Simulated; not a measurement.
Correlation energies from several functionals, in hartree. Species: Eu2+ [Xe] 4f7; Ba+ [Xe] 6s1; Ne [Ne]. Calculated with a radial shooting solver on a logarithmic mesh with Libxc functionals: non-relativistic Kohn-Sham, exchange-only LDA, spin-polarised, spherical densities, point nucleus. Every spin shell is full or empty, so the densities are truly spherical. Functionals are evaluated on that one density, not self-consistently.

[
 {"functional": "PW92", "Eu2+": "-6.1100", "Ba+": "-5.3180", "Ne": "-0.73854"},
 {"functional": "VWN5", "Eu2+": "-6.1363", "Ba+": "-5.3407", "Ne": "-0.74209"},
 {"functional": "PZ", "Eu2+": "-6.1029", "Ba+": "-5.3186", "Ne": "-0.73593"},
 {"functional": "Wigner", "Eu2+": "-3.2194", "Ba+": "-2.9133", "Ne": "-0.51439"},
 {"functional": "Chachiyo", "Eu2+": "-6.0280", "Ba+": "-5.2507", "Ne": "-0.72302"},
 {"functional": "LYP", "Eu2+": "-3.2030", "Ba+": "-2.8071", "Ne": "-0.38242"},
 {"functional": "r2SCAN", "Eu2+": "-3.5353", "Ba+": "-3.0066", "Ne": "-0.34572"},
 {"functional": "Tao-Mo", "Eu2+": "-3.3924", "Ba+": "-2.8859", "Ne": "-0.30963"}
]

Run times: 3 timed runs behind this took 0.15 to 0.37 s of wall time each, on one thread (processor not recorded).
